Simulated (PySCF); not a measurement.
Isomers of C5H10F2Si, one GFN2-xTB conformer each. Single-point energies are computed at PBE0/pcSseg-1 (PySCF, gas phase, no added dispersion term), electronic only.

| SMILES | GFN2-xTB relative energy (kcal/mol) |
| --- | --- |
| F[C@@H]1CCCC[Si@@H]1F | 0.0 |
| CC[Si@@H](F)C/C=C/F | 23.9 |
| FC(F)[C@@H]1CCC[SiH2]1 | 34.8 |
| FC(F)[C@H]1CC[SiH2]C1 | 35.9 |

Conformers: `[F:1][C@@H:2]1[CH2:3][CH2:4][CH2:5][CH2:6][Si@@H:7]1[F:8]` with F1–C2–C3–C4 -64°, C2–C3–C4–C5 -69°, C3–C4–C5–C6 69°, C4–C5–C6–Si7 -57°; `[CH3:1][CH2:2][Si@@H:3]([F:4])[CH2:5]/[CH:6]=[CH:7]/[F:8]` with C1–C2–Si3–F4 60°, C2–Si3–C5–C6 64°, Si3–C5–C6–C7 -111°; `[F:1][CH:2]([F:3])[C@@H:4]1[CH2:5][CH2:6][CH2:7][SiH2:8]1` with F1–C2–C4–C5 66°, C2–C4–C5–C6 -162°, C4–C5–C6–C7 51°, C5–C6–C7–Si8 -38°, C6–C7–Si8–C4 13°; `[F:1][CH:2]([F:3])[C@H:4]1[CH2:5][CH2:6][SiH2:7][CH2:8]1` with F1–C2–C4–C5 178°, C2–C4–C5–C6 174°, C4–C5–C6–Si7 -38°, C5–C6–Si7–C8 13°, C6–Si7–C8–C4 14°.

Problem. What does PBE0/pcSseg-1 give for the same structures?

Solution. 
| SMILES | PBE0/pcSseg-1 E (Eh) | PBE0/pcSseg-1 (kcal/mol) | GFN2-xTB (kcal/mol) | point group |
| --- | --- | --- | --- | --- |
| F[C@@H]1CCCC[Si@@H]1F | -685.19851 | 0.0 | 0.0 | C1 |
| CC[Si@@H](F)C/C=C/F | -685.17268 | 16.2 | 23.9 | C1 |
| FC(F)[C@H]1CC[SiH2]C1 | -685.14393 | 34.2 | 35.9 | C1 |
| FC(F)[C@@H]1CCC[SiH2]1 | -685.14225 | 35.3 | 34.8 | C1 |

Both levels put the same isomer lowest; measured from each level's own lowest isomer, the values differ by up to 7.7 kcal/mol (CC[Si@@H](F)C/C=C/F: 23.9 against 16.2). As drawn, the lowest has an Si–F bond, which the highest lacks; the highest has two fluorines on one carbon, which the lowest lacks. Neighbours under 2.5 kcal/mol apart (FC(F)[C@H]1CC[SiH2]C1 and FC(F)[C@@H]1CCC[SiH2]1) can change places with a better method, another conformer or zero-point energy.

Problem. Which frontier levels, dipoles and rotational constants go with these structures?

Solution. 
```json
{"SMILES": "F[C@@H]1CCCC[Si@@H]1F", "HOMO (eV, PBE0/pcSseg-1)": "-7.88", "LUMO (eV)": "0.48", "dipole (D)": "3.04", "A, B, C (MHz)": "2228, 1568, 1106"}
{"SMILES": "CC[Si@@H](F)C/C=C/F", "HOMO (eV, PBE0/pcSseg-1)": "-7.12", "LUMO (eV)": "0.11", "dipole (D)": "0.67", "A, B, C (MHz)": "2629, 757.0, 621.3"}
{"SMILES": "FC(F)[C@H]1CC[SiH2]C1", "HOMO (eV, PBE0/pcSseg-1)": "-8.51", "LUMO (eV)": "0.74", "dipole (D)": "2.17", "A, B, C (MHz)": "3436, 998.0, 813.7"}
{"SMILES": "FC(F)[C@@H]1CCC[SiH2]1", "HOMO (eV, PBE0/pcSseg-1)": "-8.37", "LUMO (eV)": "0.88", "dipole (D)": "2.47", "A, B, C (MHz)": "2886, 1196, 1035"}
```

Time and hardware: 4 timed runs behind this (PBE0/pcSseg-1 NMR shielding; inputs of 18 atoms) needed 25 to 92 s of wall time each, on one thread of Arm Neoverse V2 (where recorded). Some hosts were shared, so the times are rough.
